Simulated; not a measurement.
Values are calculated unless marked as measured or tabulated.
Problem. These are the eigenvalues of the occupied orbitals of an atom or ion with whole-number occupations (Ry). Code: a radial shooting solver on a logarithmic mesh with Libxc functionals. Model: Dirac Kohn-Sham, PBE, spin-unpolarised, spherical densities, point nucleus.

orbital  eigenvalue
1s1/2     -10048.47
2s1/2     -1996.371
2p1/2     -1931.313
2p3/2     -1543.301
3s1/2     -579.0424
3p1/2     -549.7141
3p3/2     -458.4202
3d3/2     -413.7017
3d5/2     -395.8661
4s1/2     -214.6664
4p1/2     -201.2036
4p3/2     -175.9561
4d3/2     -155.0586
4d5/2     -150.4356
4f5/2     -123.0687
4f7/2     -121.7543
5s1/2     -106.6477

Which element is it, and in what charge state? The configuration may be excited. Open shells, if any, are shared by 2j + 1.

Solution. Z = 98, californium, charge +37: Cf37+ in [Kr] 4d10 4f14 5s1. The list shows which subshells hold electrons but not how many an open one holds; the 1s level, -5024.2 hartree, gives Z - s = 100.2 by -(Z - s)^2/2, which with screening and relativity narrows Z to a few neighbours, and the depths of the outer levels then fix element, charge and occupations together.

The run behind this took 0.13 s on one thread (processor not recorded).
